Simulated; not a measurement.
`FCO[SiH3]` + `CB(O)S` → `CB(S)O[SiH3]` + `OCF`  (ligand exchange at the Si–O bond)

Gas-phase electronic energies from the program, PBE0-D4/def2-TZVP geometries. CBS: MP2 limit from def2 TZ/QZ plus the TZ coupled-cluster correction, frozen cores. DFT in def2-TZVPP. Each species was taken in one conformer, which may not be the lowest.

```json
{"level": "revPBE-D4", "ΔE (eV)": "-0.04"}
{"level": "PBE0-D4", "ΔE (eV)": "-0.05"}
{"level": "r2SCAN", "ΔE (eV)": "-0.02"}
{"level": "SCS-MP2/def2-TZVPP", "ΔE (eV)": "-0.03"}
```

Q: What does CCSD(T)/CBS give? (An estimate is asked.)

A: the program gave: -0.05 eV. The listed levels differ from it by 0.01, 0.00, 0.03, 0.02 eV.

Largest T1 diagnostic among the species: 0.012.

At CCSD(T), def2-SVP lies +0.07 eV from the extrapolated value and def2-TZVPP +0.01 eV. The D4 term adds −0.04 eV with B3LYP and −0.02 eV with PBE0; it sums over pairs of atoms, weighted by their polarisabilities, and B3LYP, whose exchange is more repulsive, gets the larger term. Leaving LDA and LC-ωPBE aside and taking each functional with its dispersion term where it has one, the values, not all of them listed here, spread over 0.06 eV, from BHLYP-D4 to ωB97X-V.

B3LYP here is the variant with VWN-RPA as its local correlation; programs differ in this.

CCSD(T)/CBS has its own doubt, a few kJ/mol and more with outer-core shells, so smaller differences from it don't rank the levels.

Wall times of runs on species here (6 to 12 atoms): revPBE-D4/def2-TZVPP single point (4 runs), 0.7 to 2.5 s each; BHLYP-D4/def2-TZVPP single point (4 runs), 0.95 to 4 s each; wB97X-V/def2-TZVPP single point (4 runs), 2.6 to 10 s each; PBE0-D4/def2-TZVP vibrational analysis (4 runs), 24 s to 3.1 min each. They ran on 2 to 4 threads of Arm Neoverse V1 (where recorded). Some hosts were shared with other jobs. The program was a development build.
